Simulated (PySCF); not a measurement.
Ranking problems on computed properties.

All species are isolated and taken at one optimised geometry, non-relativistic unless stated; the electronic structure was computed with PySCF and density fitting.

Dipoles, sizes and rotational constants follow the conformer. The torsions of the flexible species, by atom-mapped SMILES:
- `[CH2:1][O:2][C:3](=[CH2:4])[O:5][CH:6]([F:7])[F:8]`: C1–O2–C3–C4 179°, O2–C3–O5–C6 159°, C3–O5–C6–F7 -161°
- `[O:1]=[S:2](=[O:3])([OH:4])[C+:5]1[CH:6][CH2:7]1`: O1–S2–C5–C6 -64°, H–O4–S2–O1 1°
- `[CH2:1][CH2:2][NH:3][C:4]([CH3:5])=[S:6]`: C1–C2–N3–C4 180°, C2–N3–C4–C5 0°
- `[CH3:1][N:2]([CH3:3])[Si@@H:4]([SiH2:5])[O:6][SiH3:7]`: C1–N2–Si4–Si5 57°, N2–Si4–O6–Si7 -53°
- `[O:1]=[C:2]([O-:3])[CH:4]([CH2:5][F:6])[CH2:7][F:8]`: O1–C2–C4–C5 151°, C2–C4–C5–F6 161°, C2–C4–C7–F8 -160°

The conformers of `C[C@@H](CN)CC[NH]` [doublet state] and `[CH2]CCNCCN` [doublet state] aren't listed.

(1) Rank by isotropic g value, highest first (unrestricted B3LYP/pcH-1, mean-field spin–orbit at GFN2-xTB geometries).
A. `[CH2]CCNCCN` [radical]
B. `C[C@@H](CN)CC[NH]` [radical]
C. `[CH2]CNC(C)=S` [radical]
D. `[CH2]OC(=C)OC(F)F` [radical]
E. `O=S(=O)(O)[C+]1[CH]C1` [radical]

(2) Rank by smallest rotational constant, lowest first (GFN2-xTB).
A. `O=C([O-])C(CF)CF`
B. `N#CC1=C[C]=N[SiH2]1` [radical]
C. `[CH2]CNC(=S)C` [radical]
D. `CN(C)[Si@@H]([SiH2])O[SiH3]` [radical]

(3) By how much do the two ends of that ranking differ?

Answers

(1) B (2.00409), E (2.00329), D (2.00301), A (2.00267), C (2.00242).

(2) D (0.729 GHz), A (1.010 GHz), C (1.259 GHz), B (1.331 GHz).

(3) By 0.602 GHz, between `N#CC1=C[C]=N[SiH2]1` [doublet state] and `CN(C)[Si@@H]([SiH2])O[SiH3]` [doublet state].

Run times: 8 timed runs behind this (inputs of 10 to 20 atoms) took 15 s to 2.3 min of wall time each (median 51 s), on one thread of various Arm Neoverse and Intel Xeon processors. The hosts were shared, so the times are rough.
